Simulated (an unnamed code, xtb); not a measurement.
System: sum formula BNH (charge 0, doublet). It need not be the lowest isomer of its formula. SMILES: N=[B]

Atoms: B1, N2, H3. Bonds: B1-N2, N2-H3.

Optimised bond lengths (Å) and angles (degrees) at several levels: GFN1-xTB with xtb; HF/def2-TZVP with the unnamed code; r2SCAN/def2-TZVP with the unnamed code; B3LYP-D3(BJ)/def2-TZVP with the unnamed code; wB97X-V/def2-TZVP with the unnamed code.

| coordinate | GFN1-xTB | HF/def2-TZVP | r2SCAN/def2-TZVP | B3LYP-D3(BJ)/def2-TZVP | wB97X-V/def2-TZVP |
|---|---|---|---|---|---|
| B1-N2 | 1.245 | 1.222 | 1.237 | 1.234 | 1.235 |
| N2-H3 | 0.993 | 0.980 | 0.993 | 0.993 | 0.994 |
| B1-N2-H3 | 180.0 | 180.0 | 180.0 | 180.0 | 180.0 |
